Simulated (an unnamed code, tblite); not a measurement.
Forces on `C#Cc1ccc(C#Cc2ccc(C#Cc3ccccc3)cc2)cc1` at its r2SCAN-D4/def2-SVP geometry. Charge 0, multiplicity 1.

The xTB rows come from tblite. Single mean-field runs in def2-TZVP are fitted with def2-universal-jkfit.

GFN2-xTB (tblite), largest force 1.32 eV/Å:

```xyz
38
positions Å, forces eV/Å
C    -5.403   -8.816    0.349    0.523    0.857   -0.036
C    -4.766   -7.778    0.308   -0.689   -1.120    0.045
C    -4.021   -6.565    0.259    0.200    0.323   -0.012
C    -4.120   -5.618    1.302    0.113   -0.063   -0.234
C    -3.393   -4.434    1.255    0.098   -0.072   -0.237
C    -2.541   -4.154    0.163   -0.186   -0.315    0.016
C    -1.797   -2.942    0.115    0.563    0.930   -0.034
C    -1.159   -1.897    0.076   -0.564   -0.926    0.033
C    -0.417   -0.684    0.028    0.186    0.308   -0.008
C     0.881   -0.609    0.580   -0.195    0.131   -0.131
C     1.605    0.575    0.533   -0.208    0.112   -0.120
C     1.059    1.732   -0.068   -0.190   -0.320    0.004
C     1.801    2.945   -0.116    0.571    0.922   -0.037
C     2.442    3.988   -0.159   -0.561   -0.905    0.038
C     3.186    5.203   -0.207    0.192    0.304   -0.010
C     3.084    6.148    0.838    0.122   -0.066   -0.266
C     3.813    7.335    0.785    0.015   -0.197   -0.199
C     4.654    7.601   -0.301   -0.142   -0.240    0.011
C     4.763    6.671   -1.340   -0.171   -0.067    0.212
C     4.038    5.481   -1.298   -0.113    0.097    0.261
C    -0.240    1.657   -0.620    0.195   -0.123    0.130
C    -0.964    0.473   -0.573    0.212   -0.108    0.124
C    -2.442   -5.103   -0.879   -0.109    0.073    0.231
C    -3.169   -6.286   -0.832   -0.096    0.084    0.234
H    -5.966   -9.730    0.385    0.482    0.782   -0.030
H    -4.777   -5.827    2.150    0.253    0.088   -0.320
H    -3.475   -3.706    2.066    0.026   -0.281   -0.302
H     1.311   -1.499    1.047   -0.155    0.343   -0.177
H     2.609    0.624    0.962   -0.382   -0.029   -0.160
H     2.426    5.936    1.684    0.258    0.093   -0.322
H     3.726    8.060    1.600    0.038   -0.303   -0.344
H     5.226    8.533   -0.337   -0.249   -0.400    0.014
H     5.419    6.874   -2.191   -0.275   -0.083    0.359
H     4.119    4.750   -2.107   -0.023    0.291    0.306
H    -0.670    2.547   -1.087    0.154   -0.343    0.176
H    -1.968    0.424   -1.003    0.383    0.028    0.160
H    -1.785   -4.894   -1.727   -0.250   -0.086    0.318
H    -3.087   -7.015   -1.642   -0.025    0.284    0.305
```

PBE-D4/def2-TZVP (unnamed code), largest force 0.20 eV/Å:

```
C 0.101 0.168 -0.008
C -0.101 -0.165 0.007
C -0.023 -0.040 0.002
C 0.012 0.001 -0.013
C -0.002 -0.012 -0.022
C 0.035 0.042 0.002
C 0.064 0.115 -0.002
C -0.065 -0.114 0.001
C -0.031 -0.044 0.008
C -0.009 0.016 -0.014
C -0.024 0.003 -0.003
C 0.031 0.043 -0.011
C 0.076 0.114 -0.005
C -0.078 -0.115 0.006
C -0.019 -0.045 0.004
C 0.006 0.000 -0.023
C -0.001 -0.004 0.005
C 0.008 0.008 0.001
C 0.000 -0.006 -0.002
C -0.011 0.011 0.018
C 0.008 -0.015 0.016
C 0.021 -0.002 0.006
C -0.018 -0.002 0.016
C -0.001 0.010 0.014
H 0.075 0.120 -0.004
H 0.051 0.016 -0.068
H 0.008 -0.058 -0.064
H -0.034 0.069 -0.038
H -0.079 -0.003 -0.034
H 0.052 0.014 -0.068
H 0.005 -0.061 -0.066
H -0.050 -0.077 0.002
H -0.054 -0.019 0.069
H -0.008 0.057 0.065
H 0.034 -0.069 0.037
H 0.079 0.003 0.033
H -0.051 -0.016 0.068
H -0.008 0.057 0.065
```

r2SCAN-D4/def2-TZVP (unnamed code), largest force 0.84 eV/Å:

```
C 0.395 0.647 -0.027
C -0.437 -0.712 0.029
C 0.046 0.072 -0.002
C 0.033 0.009 -0.037
C -0.004 -0.036 -0.042
C -0.032 -0.068 0.007
C 0.374 0.623 -0.021
C -0.376 -0.623 0.021
C 0.036 0.066 0.003
C -0.017 0.045 -0.026
C -0.053 -0.004 -0.014
C -0.035 -0.066 -0.007
C 0.389 0.622 -0.026
C -0.393 -0.627 0.027
C 0.052 0.071 0.000
C 0.024 0.009 -0.044
C 0.004 -0.044 -0.039
C -0.021 -0.041 0.003
C -0.036 -0.017 0.045
C -0.011 0.032 0.038
C 0.016 -0.044 0.028
C 0.051 0.004 0.016
C -0.039 -0.013 0.038
C -0.002 0.033 0.037
H 0.222 0.359 -0.013
H 0.194 0.061 -0.253
H 0.026 -0.216 -0.240
H -0.128 0.262 -0.140
H -0.297 -0.014 -0.127
H 0.194 0.059 -0.253
H 0.023 -0.221 -0.245
H -0.176 -0.282 0.010
H -0.199 -0.065 0.256
H -0.027 0.214 0.242
H 0.128 -0.263 0.139
H 0.297 0.013 0.126
H -0.194 -0.061 0.252
H -0.026 0.215 0.241
```

Wall times with 38 atoms in the input: PBE-D4/def2-TZVP single point in the unnamed code, 8 s on one NVIDIA H100 GPU, with 2 threads; r2SCAN-D4/def2-TZVP single point in the unnamed code, 11 s on one NVIDIA H100 GPU, with 2 threads. They ran on 2 threads of AMD EPYC 7R13, plus one NVIDIA H100 GPU. Each time covers all that its run computed. The hosts and some GPUs were shared with other jobs. The unnamed code was a development build.
